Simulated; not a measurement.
The phosphorus ion P4+, configuration [He] 2s2 2p4 3s1 3d2 (not the ground configuration).

All-electron calculation, scalar-relativistic Kohn-Sham, PBEsol, spin-unpolarised, spherical densities, finite nucleus; Fermi nuclear charge, rms radius 3.1889 fm. Program: a radial shooting solver on a logarithmic mesh with Libxc functionals.

Energy parts (eV):
| part | energy |
|---|---|
| total | -8841.245 |
| kinetic | 8871.860 |
| electron-nucleus | -20142.333 |
| Hartree | 2943.533 |
| exchange-correlation | -514.305 |

Orbitals (lengths in bohr, moments of r in powers of bohr):
orbital  occ.  eigenvalue (eV)     <r>
1s          2        -2215.205  0.1035
2s          2        -275.1929  0.4932
2p          4        -229.9161  0.4464
3s          1         -69.5071   1.443
3d          2         -41.5931   1.580

The highest occupied level is 3d at -41.593 eV. Summed over all electrons, <r^2> = 9.831 bohr^2, which gives a Langevin (diamagnetic) susceptibility term of -7.79 x 10^-6 cm^3/mol. The electron density at the nucleus is 2409 e/bohr^3 (large components only). The density falls to 0.001 e/bohr^3 at r = 3.14 bohr.

The run behind this took 0.07 s (wall time) on one thread (processor not recorded).
